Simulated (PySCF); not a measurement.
**Deuteron quadrupole couplings in `FC(F)(F)P(C1CC1)C(F)(F)F`**

Species: C5H5F6P.
Geometry (GFN2-xTB, Å), atoms numbered from 1 in this order:
```xyz
17
C5H5F6P angstrom
F     -1.527    1.501   -0.900
C     -1.542    1.430    0.435
F     -2.816    1.465    0.826
F     -0.949    2.545    0.886
P     -0.617   -0.066    1.159
C      0.803   -0.011    0.018
C      2.029   -0.796    0.409
C      2.047    0.688    0.506
C     -1.620   -1.368    0.204
F     -2.884   -1.430    0.625
F     -1.064   -2.569    0.420
F     -1.646   -1.189   -1.121
H      0.555    0.063   -1.037
H      2.000   -1.369    1.324
H      2.583   -1.274   -0.384
H      2.028    1.138    1.488
H      2.613    1.253   -0.218
```

Level: PBE0/pcSseg-1 (PySCF, non-relativistic); Q(2H) = 0.00286 b; rigid geometry, the same for H and D, with no vibrational averaging.

Problem. Tabulate Vzz, the asymmetry η and χzz = 234.96 MHz × Q × Vzz for every hydrogen position.

Solution. 
```tsv
atom	bonded to	bond length (Å)	Vzz (au)	η	χzz (kHz)
H13	C6	1.086	0.3122	0.09	210
H14	C7	1.080	0.3262	0.07	219
H15	C7	1.079	0.3309	0.07	222
H16	C8	1.080	0.3260	0.07	219
H17	C8	1.079	0.3308	0.07	222
```

The structure is a single GFN2-xTB conformer in the gas phase; no vibrational or solvent corrections. GFN2-xTB bond lengths can be off by several hundredths of an ångström, more for odd bonds, and the gradients follow them. With a basis this small, the couplings can be 20 % off.

Cost: the PBE0/pcSseg-1 NMR shielding run behind this (17 atoms in its input) took 41 s of wall time on one thread of Arm Neoverse V2, with a peak memory of 1.1 GiB. The host was shared, so the time is rough.
